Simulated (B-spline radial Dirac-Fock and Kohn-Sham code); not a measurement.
Form factor and incoherent scattering function of Mt³⁸⁺

System: meitnerium as Mt³⁸⁺, configuration [Xe] 4f14 5d3 (predicted ground configuration).

The computed values come from a radial atomic solver: relativistic Hartree-Fock (Dirac-Fock) wave functions, averaged over the configuration. f₀ is the Fourier transform of the spherical electron density, S the Waller-Hartree incoherent function, and s = sin θ/λ.

```csv
s (Å⁻¹),f₀,S
0,71.000,0.000
0.05,70.890,0.092
0.1,70.562,0.363
0.15,70.021,0.806
0.2,69.277,1.405
0.25,68.343,2.142
0.3,67.233,2.995
0.35,65.966,3.942
0.4,64.562,4.961
0.45,63.040,6.031
0.5,61.423,7.134
0.6,57.988,9.383
0.7,54.418,11.627
0.8,50.853,13.826
0.9,47.402,15.964
1,44.141,18.034
1.1,41.114,20.025
1.2,38.338,21.923
1.4,33.511,25.392
1.6,29.517,28.415
1.8,26.176,31.075
2,23.356,33.488
2.5,18.147,38.894
3,15.007,43.665
3.5,13.080,47.776
4,11.623,51.118
5,9.037,55.828
6,7.005,58.987
```

f₀ starts at the number of electrons, 71, and has fallen to half at s ≈ 1.32 Å⁻¹. The sum of ⟨r²⟩ over the electrons is 5.983 bohr².
